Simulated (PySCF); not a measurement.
CH8FN3Si, SMILES N[Si](N)(N)CF.

The structure is a stationary point at PBE0-D3(BJ)/def2-SVP. This is a generated structure with no PubChem entry under its InChIKey; it may be hypothetical. Other conformers were not sampled.

Two levels are set side by side: PBE/def2-TZVP (PySCF) and PBE0/def2-TZVP (PySCF). Same geometry, gas phase. Differences are taken from unrounded values.

| quantity | PBE0 |
|---|---|
| orbital gap (eV) | 7.92 |
| highest occupied level (eV) | -7.12 |
| lowest empty level (eV) | 0.81 |
| dipole moment (D) | 1.52 |
| mean polarisability (bohr³) | 59.0 |

What does PBE give, and how far is it from PBE0? (An estimate is asked for; the answer gives what the named calculation found.)


| quantity | PBE | PBE minus PBE0 |
|---|---|---|
| orbital gap (eV) | 5.64 | -2.28 |
| highest occupied level (eV) | -5.65 | 1.47 |
| lowest empty level (eV) | -0.01 | -0.81 |
| dipole moment (D) | 1.47 | -0.05 |
| mean polarisability (bohr³) | 62.2 | 3.2 |

PBE's occupied levels lie high since its potential decays too fast outside the molecule; exact exchange lowers them and widens the gap. Loosely held outer electrons make PBE densities more polarisable. Differences between two approximate levels are no errors against the true value.

Rough cost on one machine, each run with all the roots and properties that it gave: PBE0 against PBE within a factor of 2.
